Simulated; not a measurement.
The numbers below are computed, except where a source is named.
All-electron atom: At60+ in [Ar] 3d7.

Level of theory: Dirac Kohn-Sham, PBE, spin-unpolarised, spherical densities, finite nucleus; open shells fill j = l - 1/2 first; Fermi nuclear charge, rms radius 5.5391 fm (a radial shooting solver on a logarithmic mesh with Libxc functionals).

Energy parts (hartree):
total: -19576.0075
kinetic: 23564.2072
electron-nucleus: -45679.3243
Hartree: 2804.3152
exchange-correlation: -265.2056

Orbitals (lengths in bohr, moments of r in powers of bohr; r(90%) holds 90 % of the orbital's charge):
orbital,occ.,eigenvalue (hartree),r(90%),<1/r>,<r>,<r^2>
1s1/2,2,-3663.168,0.0281,107.2,0.01529,0.0003253
2s1/2,2,-780.5999,0.0996,26.78,0.06335,0.004815
2p1/2,2,-757.5174,0.0868,26.73,0.05174,0.003363
2p3/2,4,-661.1787,0.0989,20.89,0.06093,0.004516
3s1/2,2,-287.3824,0.235,10.17,0.1599,0.02935
3p1/2,2,-277.5696,0.226,10.08,0.1502,0.02633
3p3/2,4,-254.0225,0.246,8.543,0.1652,0.03160
3d3/2,4,-239.0891,0.219,8.415,0.1420,0.02346
3d5/2,3,-233.9660,0.224,8.081,0.1466,0.02485

The highest occupied level is 3d5/2 at -6366.5 eV. The electron density at the nucleus is 3.479e+06 e/bohr^3. Summed over all electrons, <r^2> = 0.4412 bohr^2, which gives a Langevin (diamagnetic) susceptibility term of -0.349 x 10^-6 cm^3/mol. For comparison, the ionisation energy in NIST's Atomic Spectra Database is 6445 eV (theoretical). In exact Kohn-Sham theory the highest level is minus the ionisation energy, but local and semilocal functionals leave it too shallow, through self-interaction and a potential that decays too fast; potentials with the right tail come closer. The density falls to 0.001 e/bohr^3 at r = 0.54 bohr.

Beside tabulated values, note that spin-unpolarised runs miss the spin-polarisation part of the exchange energy of open shells.

Timing: the run behind this needed 0.06 s of wall time on one thread (processor not recorded).
